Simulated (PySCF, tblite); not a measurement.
Isomers of C11H7F, one GFN2-xTB conformer each. Single-point energies are computed at PBE0/pcSseg-1 (PySCF, gas phase, no added dispersion term), electronic only.

| SMILES | GFN2-xTB relative energy (kcal/mol) |
| --- | --- |
| C#CC1=CC(=C)C(F)=C1C#CC | 25.5 |
| C#CCC#Cc1cccc(F)c1 | 0.0 |

**Question.** What does PBE0/pcSseg-1 give for the same structures?

**Answer.** 
| SMILES | PBE0/pcSseg-1 E (Eh) | PBE0/pcSseg-1 (kcal/mol) | GFN2-xTB (kcal/mol) | point group |
| --- | --- | --- | --- | --- |
| C#CCC#Cc1cccc(F)c1 | -522.42252 | 0.0 | 0.0 | Cs |
| C#CC1=CC(=C)C(F)=C1C#CC | -522.37886 | 27.4 | 25.5 | – |

Both levels put the same isomer lowest. As drawn, the lower has an aromatic ring, which the higher lacks; the higher has a C=C bond outside aromatic rings, which the lower lacks.

**Question.** Which frontier levels, dipoles and rotational constants go with these structures?

**Answer.** 
| SMILES | HOMO (eV, PBE0/pcSseg-1) | LUMO (eV) | dipole (D) | A, B, C (MHz) |
| --- | --- | --- | --- | --- |
| C#CCC#Cc1cccc(F)c1 | -6.93 | -1.17 | 1.25 | 2731, 364.6, 322.3 |
| C#CC1=CC(=C)C(F)=C1C#CC | -6.17 | -2.54 | 0.58 | 1244, 724.2, 459.1 |

**Question.** What happens when harmonic zero-point energies from GFN2-xTB frequencies are added?

**Answer.** 
```
                 SMILES  ZPE (kcal/mol)  electronic (kcal/mol)  with ZPE (kcal/mol)
     C#CCC#Cc1cccc(F)c1            84.6                    0.0                  0.0
C#CC1=CC(=C)C(F)=C1C#CC            83.1                   27.4                 25.8
```

The zero-point energies span 1.5 kcal/mol. The order is unchanged.

Wall time of the runs with 19 atoms in the input: PBE0/pcSseg-1 NMR shielding in PySCF (2 runs), 58 to 68 s each. They ran on one thread of Arm Neoverse V1. Each time covers all that its run computed. The hosts were shared, so the times are rough.
